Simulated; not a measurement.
Am39+, configuration [Kr] 4d10 4f10. Method: scalar-relativistic Kohn-Sham, PBE, spin-polarised, spherical densities, finite nucleus; open shells are filled with parallel spins first (spin-orbit coupling, left out, can overturn this in heavy ions); Fermi nuclear charge, rms radius 5.9048 fm; computed with a radial shooting solver on a logarithmic mesh with Libxc functionals.

Normalised radial functions P(r) = r R(r), r in bohr:

r	4d down	4f up
0.001227	0.0001	0.0000
0.001572	0.0002	0.0000
0.001999	0.0005	0.0000
0.002541	0.0008	0.0000
0.00323	0.0016	0.0000
0.004107	0.0030	0.0000
0.005221	0.0056	0.0000
0.006637	0.0103	0.0001
0.008437	0.0191	0.0003
0.01081	0.0356	0.0007
0.01374	0.0640	0.0016
0.01747	0.1126	0.0037
0.02221	0.1928	0.0085
0.02824	0.3181	0.0190
0.0359	0.4999	0.0412
0.04563	0.7368	0.0860
0.05801	0.9967	0.1713
0.07434	1.2012	0.3283
0.0945	1.1954	0.5740
0.1201	0.8389	0.9218
0.1527	0.0814	1.3376
0.1942	-0.9062	1.7208
0.2468	-1.7307	1.9208
0.3138	-1.9961	1.8113
0.3989	-1.6244	1.3968
0.5111	-0.9152	0.8227
0.6498	-0.3527	0.3577
0.826	-0.0839	0.1032
1.05	-0.0109	0.0175

4d down: eigenvalue -2130.4 eV, 1 radial node at r = 0.156 bohr, <r> = 0.324 bohr, 90 % of the charge inside 0.474 bohr. 4f up: eigenvalue -1764.8 eV, 0 radial nodes, <r> = 0.306 bohr, 90 % of the charge inside 0.462 bohr.

The run behind this needed 0.22 s on one thread (processor not recorded).
